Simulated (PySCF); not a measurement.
Compound: C4H5F3OS.
Numbering: `[CH3:1][CH2:2][S:3][C:4](=[O:5])[C:6]([F:7])([F:8])[F:9]` (hydrogens: H10, H11, H12 on C1; H13, H14 on C2)

Computed with PySCF at wB97X-D/pcSseg-2, non-relativistic, on one gas-phase PBE0-D3(BJ)/def2-TZVP geometry that isn't relaxed in the solvent. The solvent is an IEF-PCM continuum (Bondi radii, 1.10 Å for H, scaled by 1.2). Specific hydrogen bonds and non-electrostatic terms are outside this model.

Gas phase at wB97X-D/pcSseg-2: HOMO -9.87 eV, LUMO 0.19 eV, dipole 3.16 D.

Q: What does the continuum do to the energy, the frontier levels and the dipole at wB97X-D/pcSseg-2 in chloroform?

A: 
```json
{"solvent": "chloroform", "ε": "4.711", "E(solvent) − E(gas) (kJ/mol)": "-12.13", "polarisation term (kJ/mol)": "-13.51", "distortion of the solute (kJ/mol)": "1.38", "HOMO (eV)": "-9.74", "LUMO (eV)": "0.23", "dipole (D)": "3.77"}
```

The polarisation term is half the interaction of the solute with the surface charges that it induces; the rest is the cost of distorting the solute's density. The sum is the electrostatic part of solvation alone.

Q: Which radius a makes the point-dipole formula ΔE = −[(ε − 1)/(2ε + 1)]·μ²/a³ give the value in chloroform, with the gas-phase dipole?

A: μ = 1.243 au and |ΔE| = 0.00462 Eh give a = 2.60 Å; the farthest nucleus lies 3.52 Å from the centroid of the nuclei, so such a sphere wouldn't even hold the nuclei. The formula assumes a rigid point dipole at the centre of a sphere.

Time: 36 s wall, 88 s CPU; peak memory 2.8 GiB. Hardware: 2 threads of an AMD EPYC 9R45, shared host with 96 logical CPUs at a one-minute load of 16. This is the whole shielding run at wB97X-D/pcSseg-2 in chloroform, SCF included.

Shape of the structure used: `[CH3:1][CH2:2][S:3][C:4](=[O:5])[C:6]([F:7])([F:8])[F:9]`: C1–C2–S3–C4 -82°, C2–S3–C4–O5 -2°, S3–C4–C6–F7 -121°.

wB97X-D is run here without its empirical dispersion term; that term would change no orbital, density or response property at a fixed geometry.
